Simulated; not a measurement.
Energy profile

The step: CH₆SSi ([CH3][SiH2][SH]) + CH₄ → C₂H₈Si (C[SiH2]C) + H₂S; bonds formed: Si1–C7, S2–H6; bonds broken: Si1–S2, H6–C7 (atoms numbered as in the saddle structure below).

Si1  (-0.776, -0.203, 0.267)
S2  (1.199, -1.880, 0.154)
H3  (-1.833, 0.799, -0.120)
H4  (-1.548, -1.463, 0.348)
C5  (0.027, 0.618, 1.733)
H6  (0.447, -0.675, -0.965)
C7  (-0.073, 0.224, -1.735)
H8  (2.201, -1.025, 0.424)
H9  (0.863, 1.239, 1.400)
H10  (-0.697, 1.272, 2.226)
H11  (0.418, -0.122, 2.430)
H12  (-1.025, 0.028, -2.225)
H13  (0.062, 1.286, -1.532)
H14  (0.735, -0.097, -2.403)
(Å)

Electronic energies by CCSD(T) at an estimated basis limit (MP2 extrapolated from triple and quadruple zeta, plus CCSD(T) − MP2 in triple zeta), on PBE0-D4/def2-TZVP structures; C₂H₁₀SSi, singlet; no counterpoise correction. Basis: def2-TZVPP and def2-QZVPP; cores frozen in the correlated methods. Extrapolation: Hartree–Fock as exp(−7.88 √X), correlation as X^−2.97.

**Question.** Give the profile in eV, counted from the separated reactants. (Judge from chemistry; the value comes from the calculation.)

**Answer.** The calculation gives:
```csv
point,eV
"separated: CH₆SSi (linked as [CH3][SiH2][SH]; Si1, S2, H3, H4, C5, H8, H9, H10, H11; singlet) + CH₄ (H6, C7, H12, H13, H14; singlet)",0.000
start structure,-0.060
saddle,3.003
end structure,0.610
"separated: C₂H₈Si (linked as [CH3][SiH2][CH3]; Si1, H3, H4, C5, C7, H9, H10, H11, H12, H13, H14; singlet) + H₂S (S2, H6, H8; singlet)",0.694
```

No T1 diagnostic of these runs exceeds 0.011. The start structure is not quite a true minimum (one mode of 30i cm⁻¹).

For scale, one of the runs: CCSD(T)/def2-TZVPP, 286 basis functions, launched by `dft run in.yaml --threads 8 --pin off --events-out ev --progress --plain --max-ram 19148MiB`. Hardware: 8 CPU threads of an Intel Xeon 6975P-C, shared host. Wall time 37 s; peak host memory 8.8 GiB.
